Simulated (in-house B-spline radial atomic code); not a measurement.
Configurations of Ra IX (Ra8+), with energies counted from [Xe] 4f14 5d10 6s2. Level of theory: Dirac-Hartree-Fock, average of configuration, Fermi nucleus of rms radius 5.7211 fm; calculated with an all-electron radial atomic-structure program (B-spline basis). Energies include first-order Breit, QED and recoil terms.

Occupations are held fixed; configurations that lie above the ionisation limit could autoionise.

| configuration | E - E(ref) (eV) | highest orbital | its <r> (bohr) |
| --- | --- | --- | --- |
| [Xe] 4f14 5d10 5f1 6s1 | 38.043 | 5f7/2 | 1.435 |
| [Xe] 4f14 5d10 6s1 9p1 | 97.227 | 9p3/2 | 6.804 |
| [Xe] 4f14 5d10 6s1 10p1 | 104.11 | 10p3/2 | 9.119 |
| [Xe] 4f14 5d9 6s2 9g1 | 159.02 | 9g7/2 | 11.81 |
| [Kr] 4d10 4f14 5s2 5p5 5d10 6s2 10f1 | 263.66 | 10f7/2 | 11.91 |
| [Kr] 4d10 4f14 5s2 5p5 5d10 6s2 9g1 | 264.17 | 9g7/2 | 11.79 |
| [Xe] 4f13 5d10 6s2 7p1 | 331.06 | 7p3/2 | 3.126 |
| [Xe] 4f13 5d10 6s2 9p1 | 363.12 | 9p3/2 | 6.742 |
| [Xe] 4f13 5d10 6s2 10g1 | 379.05 | 10g7/2 | 14.88 |
| [Kr] 4d9 4f14 5s2 5p6 5d10 6s2 6f1 | 677.64 | 6f7/2 | 2.938 |
| [Kr] 4d9 4f14 5s2 5p6 5d10 6s2 8f1 | 704.52 | 8f7/2 | 6.752 |

Problem. Order these further configurations by energy, lowest first.
A. [Xe] 4f14 5d9 6s2 10p1
B. [Xe] 4f13 5d10 6s2 9s1
C. [Xe] 4f14 5d10 6s1 6g1
D. [Xe] 4f13 5d10 6s2 9g1
E. [Kr] 4d9 4f14 5s2 5p6 5d10 5g1 6s2

Solution. C (92.687 eV), A (152.84 eV), B (360.25 eV), D (376.33 eV), E (683.92 eV).

Problem. How far above the reference does [Kr] 4d9 4f14 5s2 5p6 5d10 6s2 7f1 lie?

Solution. 694.76 eV; its least bound orbital is 7f7/2 with <r> = 4.685 bohr.

Problem. How far above the reference does [Kr] 4d10 4f14 5s2 5p5 5d10 6s2 10g1 lie?

Solution. 266.89 eV; its least bound orbital is 10g7/2 with <r> = 14.88 bohr.

Problem. How far above the reference does [Kr] 4d10 4f14 5s2 5p5 5d10 6s2 8d1 lie?

Solution. 246.3 eV; its least bound orbital is 8d5/2 with <r> = 5.503 bohr.

Problem. One of these lies 149.7 eV from the reference. Which?
A. [Xe] 4f14 5d9 6s2 7g1
B. [Xe] 4f14 5d10 6s1 8d1
C. [Kr] 4d9 4f14 5s2 5p6 5d10 6s2 7p1

Solution. A.

Time and hardware: 23 timed runs behind this needed 1.5 to 2.1 s of wall time each (median 1.6 s), on one thread (processor not recorded).
